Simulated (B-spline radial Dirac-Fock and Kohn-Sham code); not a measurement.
The Cm atom: differential elastic cross section for electrons at 2.76 keV

Calculated with a radial finite-basis atomic code, using relativistic (Dirac) partial waves in the static field of the Dirac-Fock atom with Furness-McCarthy exchange, without polarisation or absorption potentials.

Input of the calculation (task.json; shells as n, l, electrons):

```json
{"items": [{
  "Z": 96,
  "q": 0,
  "cfg": [[1, 0, 2], [2, 0, 2], [2, 1, 6], [3, 0, 2], [3, 1, 6], [3, 2, 10], [4, 0, 2], [4, 1, 6], [4, 2, 10], [4, 3, 14], [5, 0, 2], [5, 1, 6], [5, 2, 10], [5, 3, 7], [6, 0, 2], [6, 1, 6], [6, 2, 1], [7, 0, 2]],
  "A": 247,
  "rrms": 5.8153,
  "do": "elastic",
  "energies": [[2760.0, 0]],
  "theta": [0, 0.5, 1, 2, 4, 8, 12, 16, 24, 32, 45, 60, 75, 90, 105, 120, 135, 150, 165, 180]
}]}
```

Command: `python xray2_run.py task.json out`

```tsv
θ (°)	dσ/dΩ (a₀²/sr)	Sherman function
0	469	0.000
0.5	453	0.000
1	410	0.000
2	287	0.000
4	109	0.000
8	21.0	0.000
12	6.37	0.003
16	2.84	0.008
24	0.954	0.004
32	0.434	-0.033
45	0.181	-0.028
60	0.0956	0.147
75	0.0422	0.044
90	0.0346	-0.331
105	0.0641	-0.031
120	0.0489	0.219
135	0.00340	0.614
150	0.0935	-0.199
165	0.346	-0.064
180	0.493	0.000
```

The total elastic cross section is 8.62 a₀², the first transport cross section 1.06 a₀² and the second, weighted with (3/2) sin²θ, 1.10 a₀². The mean deflection is ⟨1 − cos θ⟩ = 0.124, and 5.2 % of the collisions scatter beyond 90°.

On this grid of angles the cross section has minima near 90°, 135°.

Phase shifts modulo π (rad) for κ = −1 to −5: 0.927, -1.238, 0.072, 1.565, 0.249.
